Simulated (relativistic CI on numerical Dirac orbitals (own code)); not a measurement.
Radial Dirac CI calculation of Es³⁺.

Command:

```sh
python run_levels.py task.json out
```

Input:

```
atom Es  Z=99  charge=3  electrons=96
nucleus A=252  rms_radius_fm=5.8505
hamiltonian dirac-coulomb  breit=on  qed=on  c_scale=1
orbitals kli  potential=per-configuration
slater_scale 1
correlation none
mixing on
grid step=0.0125 r_max=16.23
scf mixing=0.4 start=green max_iterations=53 tolerance=2e-08 node_fill=0.05
configurations
  [Rn] 5f10
  [Xe] 4f14 5d10 5f12 6s2 6p4
end
```

Output:

```
SCF 1: [Rn] 5f10
 iter      energy (Ha)   residual   last orbital (Ha)
    1    -33877.542709   3.58e+00     -3.96861
    2    -33945.171099   1.26e+00     -2.45170
    3    -33950.467623   4.27e-01     -2.10161
    4    -33951.144810   1.69e-01     -2.14505
    5    -33951.260915   3.87e-02     -2.07968
    6    -33951.259750   1.26e-02     -2.05779
    7    -33951.264264   3.23e-03     -2.06484
    8    -33951.263702   4.28e-04     -2.06469
    9    -33951.263654   2.26e-04     -2.06464
   10    -33951.263605   3.98e-06     -2.06454
   11    -33951.263604   1.08e-07     -2.06454
   12    -33951.263604   1.29e-07     -2.06455
   13    -33951.263604   3.64e-09     -2.06454
SCF 2: [Xe] 4f14 5d10 5f12 6s2 6p4
 iter      energy (Ha)   residual   last orbital (Ha)
    1    -33869.886301   3.74e+00     -3.96861
    2    -33943.769866   1.24e+00     -2.38359
    3    -33948.639392   4.41e-01     -2.04192
    4    -33949.221657   2.85e-01     -2.09675
    5    -33949.521378   8.37e-02     -2.01814
    6    -33949.526657   2.60e-02     -1.97562
    7    -33949.532984   1.23e-02     -1.98098
    8    -33949.536961   8.33e-04     -1.98675
    9    -33949.536894   4.61e-04     -1.98656
   10    -33949.536795   1.00e-05     -1.98633
   11    -33949.536793   3.89e-07     -1.98632
   12    -33949.536793   4.30e-07     -1.98632
   13    -33949.536793   4.53e-09     -1.98632
orbital energies (Ha): 5p3/2 -10.5461  5d3/2 -6.4669  5d5/2 -5.9817  6s -3.4509  5f5/2 -1.5490  5f7/2 -1.4804  6p1/2 -2.6077  6p3/2 -2.0645
configuration averages (Ha): Dirac-Coulomb, Breit, QED
  5f10 6p6                    -33951.263604   49.323787   35.248464
  5f12 6p4                    -33949.536793   49.306853   35.245198
levels: no., configuration, term, J, E (cm-1), weight
   1 5f10 6p6               5I   8                0.0  0.80
   2 5f10 6p6               5I   7            10425.1  0.91
   3 5f10 6p6               3G   5            13575.6  0.38
   4 5f10 6p6               5I   6            14533.7  0.65
   5 5f10 6p6               3D   2            16729.9  0.27
   6 5f10 6p6               5I   5            20090.5  0.54
   7 5f10 6p6               5I   4            20361.8  0.45
   8 5f10 6p6               5F   4            21512.4  0.62
   9 5f10 6p6               3K   8            21757.0  0.45
  10 5f10 6p6               5G   6            24182.8  0.64
  11 5f10 6p6               5S   2            24891.8  0.51
  12 5f10 6p6               5F   3            25894.4  0.70
  13 5f10 6p6               5G   4            26678.5  0.29
  14 5f10 6p6               5F   1            26941.5  0.47
lowest total energy -33866.935728 Ha
end: converged
```

Against the reference input this run has: end of the grid at 16.23 bohr. The reference run ends at -33866.935728 Ha with Breit and QED terms. The iteration limit was 53 against 150. The change (end of the grid at 16.23 bohr) leaves the energy and the levels as they were.

With so few configurations and no correlation, terms lie too far apart (by 10 to 50 % or more near neutrality), their order can be wrong, and levels of other configurations are missing.
